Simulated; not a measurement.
Q: These are the eigenvalues of the occupied orbitals of an atom or ion with whole-number occupations (hartree). All-electron calculation, Dirac Kohn-Sham, LB94 model potential, spin-unpolarised, spherical densities, finite nucleus; Fermi nuclear charge, rms radius of each element as measured or else 0.836 A^(1/3) + 0.57 fm. Program: a radial shooting solver on a logarithmic mesh with Libxc functionals.

1s1/2: -4484.631
2s1/2: -1081.474
2p1/2: -1061.175
2p3/2: -921.3535

Which element is it, and in what charge state? The configuration may be excited. Open shells, if any, fill j = l - 1/2 first.

A: Z = 91, protactinium, charge +82: Pa82+ in [He] 2s2 2p5. The list shows which subshells hold electrons but not how many an open one holds; the 1s level, -4484.6 hartree, gives Z - s = 94.7 by -(Z - s)^2/2, which with screening and relativity narrows Z to a few neighbours, and the depths of the outer levels then fix element, charge and occupations together.

Run time: the run behind this needed 0.04 s of wall time on one thread (processor not recorded).
